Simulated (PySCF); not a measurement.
Species: W(NMe)2Cl2, C₂H₆Cl₂N₂W (singlet state).
Bonds: W1–N2, W1–N7, W1–Cl12, W1–Cl13, N2–C3, N7–C8. Hydrogens: H4, H5, H6 on C3; H9, H10, H11 on C8.

Computed with PBE0-D3(BJ)/def2-SVP geometry optimisation, gas phase, def2 core potentials past Kr (PySCF).

(1) How far are the bound atoms from W1?

(2) List the angles at W1.

(3) What is the shape at W1?

(4) What are the other bond lengths?

(5) Give some angles away from the centre.

(6) What are the rotational constants (commonest isotopes, rigid rotor)?

Results:

(1) 4 atoms: N7 1.738 Å, N2 1.740 Å, Cl12 2.306 Å, Cl13 2.308 Å. The nearest atom not counted as bound is C8, at 3.11 Å (others tie with it).

(2) 
| angle | degrees | distance of the outer atoms (Å) |
| --- | --- | --- |
| Cl12–W1–Cl13 | 120.9 | 4.01 |
| N2–W1–N7 | 108.2 | 2.82 |
| N2–W1–Cl13 | 107.3 | 3.28 |
| N2–W1–Cl12 | 107.1 | 3.27 |
| N7–W1–Cl13 | 106.7 | 3.26 |
| N7–W1–Cl12 | 106.1 | 3.25 |

(3) Distorted tetrahedral: angles from 106.1° to 120.9°; τ4 = (360° − α − β)/141° = 0.93 with α and β the two widest (0 for a square, 1 for a tetrahedron). Differences among atoms that Cs makes equivalent are scatter left by the optimiser.

(4) N2–C3, N7–C8 1.417 Å; C3–H4 and 5 like bonds 1.103 Å.

(5) W1–N2–C3 159.2°.

(6) A = 1048, B = 1024, C = 903.0 MHz: an asymmetric top.

Point group: Cs (tolerance 0.08 Å). Charge 0, singlet. No PBE0-D3(BJ)/def2-SVP frequencies stand behind this structure, so it isn't proved a minimum.

Hardware: an Arm Neoverse V1 with one thread, shared host with 32 logical CPUs at a one-minute load of 25. Cost: 2.9 min wall, 0.60 GiB resident at most. These figures are those of the optimisation.
